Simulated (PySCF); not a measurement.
## Trend along the sixth-period p block: MZn molecules

r²SCAN with double-zeta basis sets in PySCF, for the lowest determinant that a PBE0 search found; no spin–orbit coupling. De refers to high-spin ground-configuration atoms. A positive dipole means M(−)Zn(+).

```
 M     basis  state (unpaired electrons)  Re (Å)  ωe (cm⁻¹)  De (eV)  μ (D)
Tl  def2-SVP               doublet (π ↑)   2.785        116     0.47   1.09
Pb  def2-SVP              triplet (π ↑↑)   2.644        156     0.87   2.35
Bi  def2-SVP         quartet (σ ↑, π ↑↑)   2.839        118     0.43   0.72
At  def2-SVP               doublet (σ ↑)   2.593        196     1.57   2.68
```

(1) By what factor does the bond length vary along the series?

The state changes along the series, so neighbouring rows are not always alike in their bonding.

Weak bonds: TlZn, ZnBi. Basis-set superposition, not corrected here, can be much of De in a small basis, most of all at correlated wavefunction levels. Functionals without a dispersion term scatter widely for such bonds, and LDA overbinds them. Spin–orbit coupling is left out, which matters for elements this heavy, above all for dissociation energies. States were picked by a PBE0 search and need not be the measured ground states.

Results:

(1) At r²SCAN it runs from 2.593 Å (ZnAt) to 2.839 Å (ZnBi), a factor of 1.09.
